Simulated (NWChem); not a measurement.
Molecule: CH$_{5}$AlCl$_{2}$O; SMILES of its parts O.[CH3][Al]([Cl])[Cl]

```xyz
10

Al    -0.3773     0.1169     0.0000
Cl     0.7817     0.3597    -1.8100
Cl     0.7817     0.3597     1.8100
C     -2.2700     0.5592     0.0000
H     -2.7823     0.1594    -0.8992
H     -2.7823     0.1594     0.8992
H     -2.4123     1.6600     0.0000
O     -0.1238    -1.8811     0.0000
H      0.4567    -2.0175     0.7844
H      0.4567    -2.0175    -0.7844
```
Atoms are numbered in this order, from 1.

Program: NWChem. Pople sets run with spherical d functions. Structure relaxed at the PBE-D3(BJ)/def2-SVP level.

Q: Taking PBE/def2-TZVPD as the yardstick, which of these has the fewest basis functions while keeping “highest occupied level (eV)” within 0.05 eV of it: PBE/6-31+G*; PBE/6-311++G**; PBE/3-21G; PBE/6-311G**; PBE/6-31G*; PBE/STO-3G?

A: PBE/3-21G (a larger set in the list lies outside the tolerance).
| level | basis functions | highest occupied level (eV) | relative time (rough) |
|---|---|---|---|
| PBE/STO-3G | 42 | -4.36 | 1 |
| PBE/3-21G | 67 | -7.11 | 1 |
| PBE/6-31G* | 92 | -6.92 | 4 |
| PBE/6-31+G* | 112 | -7.11 | 6 |
| PBE/6-311G** | 144 | -7.16 | 7 |
| PBE/6-311++G** | 169 | -7.16 | 10 |
| PBE/def2-TZVPD | 257 | -7.09 | 40 |

The yardstick is one finite set, not the basis-set limit.
